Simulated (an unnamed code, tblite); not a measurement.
Removing and adding an electron: Cu(AsMe3)H (C₃H₁₀AsCu). Charge 0, multiplicity 1. Geometry: PBE-D4/def2-SVP. The unnamed code, gas phase; energy differences of separate SCF runs; the oxidised species was run as a doublet alone; the reduced species was run as a doublet alone.

```xyz
15

Cu   -0.3007   -1.2682   -2.3851
As   -0.0424   -0.1941   -0.3604
C     1.4621    1.0572   -0.1815
C    -1.5259    0.9421    0.2476
C     0.2302   -1.3098    1.2340
H     1.4769    1.5123    0.8283
H     1.3651    1.8514   -0.9465
H     2.4095    0.5128   -0.3586
H    -1.7083    1.7330   -0.5051
H    -2.4407    0.3253    0.3374
H    -1.2913    1.4054    1.2260
H    -0.6352   -1.9898    1.3520
H     1.1421   -1.9222    1.0967
H     0.3365   -0.6812    2.1399
H    -0.4779   -1.9741   -3.7248
```

The xTB rows come from tblite. Correlated methods freeze 21 core orbitals; core or outer-core shells of As are correlated, in sets that lack core-valence functions. The rows differ in basis, and correlated rows in double-zeta sets carry the largest basis error. In CCSD on the charge 1 doublet the largest single amplitude is 0.39, so its Hartree–Fock determinant may place the open shell otherwise than the density functionals do. HOMO above LUMO, or a gap near zero within one spin, warns that the state may not be the lowest or that an electron is smeared out.

```csv
level,−HOMO (eV),vertical IE (eV),−LUMO (eV),vertical EA (eV),HOMO–LUMO gap (eV),IE − EA (eV),remarks
GFN1-xTB,10.63,13.47,6.68,4.15,3.96,9.33,–
GFN2-xTB,7.71,12.24,3.87,1.44,3.84,10.80,–
PBE-D4/def2-TZVP,4.70,7.95,0.83,–,3.86,–,–
PBE-D4/def2-TZVPD,4.71,–,1.21,-0.51,3.50,–,"HOMO above zero (-1 doublet), gap within one spin near zero (-1 doublet)"
PBE0-D4/def2-TZVP,5.75,7.81,0.01,–,5.74,–,–
PBE0-D4/def2-TZVPD,5.76,–,0.49,-0.65,5.27,–,HOMO above zero (-1 doublet)
B2PLYP/def2-TZVP,–,8.23,–,–,–,–,test for broken spin undecided (singlet)
B2PLYP/def2-TZVPD,–,–,–,-0.75,–,–,test for broken spin undecided (singlet)
CCSD/def2-SVP,–,7.37,–,–,–,–,large T1 (0.068) (+1 doublet)
CCSD(T)/def2-SVP,–,7.57,–,–,–,–,large T1 (0.068) (+1 doublet)
```

Run but left out: HF/def2-SVP, MP2/def2-SVP (charge +1 doublet: a determinant that CCSD turns far, T1 0.068).   A HOMO above zero means that the electron is unbound at that level or that self-interaction error raises the level; the energy of removing that electron tells which. Raw xTB energy differences between charge states are shifted by several eV; the methods need an empirical correction for them. A negative affinity means that the extra electron isn't bound; its size then hangs on the basis.

Time and hardware: timed runs behind this (inputs of 15 atoms), on Intel Xeon at 2.6 GHz. Among them: PBE-D4/def2-TZVP single point in the unnamed code (2 runs), 3 to 4.5 s each on 4 threads; PBE0-D4/def2-TZVP single point in the unnamed code (2 runs), 7.5 to 10 s each on 4 threads; PBE-D4/def2-TZVPD single point in the unnamed code (2 runs), 3.7 to 26 s each on 4 threads; PBE0-D4/def2-TZVPD single point in the unnamed code (2 runs), 6 s to 3.1 min each on 4 threads. The times give a sense of scale, and aren't a controlled comparison. The hosts were shared, so the times are rough. The unnamed code was a development build.
